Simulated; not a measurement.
The numbers below are computed, except where a source is named.
All-electron atom: Cl+ in [Ne] 3s2 3p4 (the NIST ground configuration).

Level of theory: Dirac Kohn-Sham, PBEsol, spin-unpolarised, spherical densities, point nucleus; open shells fill j = l - 1/2 first (a radial shooting solver on a logarithmic mesh with Libxc functionals).

Energy parts (eV):
total: -12523.696
kinetic: 12587.691
electron-nucleus: -29709.153
Hartree: 5332.611
exchange-correlation: -734.846

Orbitals (lengths in bohr, moments of r in powers of bohr):
| orbital | occ. | eigenvalue (eV) | <1/r> | <r^2> | <r> |
|---|---|---|---|---|---|
| 1s1/2 | 2 | -2759.570 | 16.66 | 0.01116 | 0.09106 |
| 2s1/2 | 2 | -264.9347 | 3.310 | 0.2349 | 0.4445 |
| 2p1/2 | 2 | -205.3232 | 3.223 | 0.2050 | 0.4054 |
| 2p3/2 | 4 | -203.6280 | 3.198 | 0.2072 | 0.4078 |
| 3s1/2 | 2 | -31.9915 | 0.9283 | 2.569 | 1.491 |
| 3p1/2 | 2 | -19.4617 | 0.7998 | 3.416 | 1.701 |
| 3p3/2 | 2 | -19.3186 | 0.7956 | 3.446 | 1.708 |

The highest occupied level is 3p3/2 at -19.319 eV. Summed over all electrons, <r^2> = 20.59 bohr^2, which gives a Langevin (diamagnetic) susceptibility term of -16.3 x 10^-6 cm^3/mol.

The calculation behind this took 0.1 s of wall time on one thread (processor not recorded).
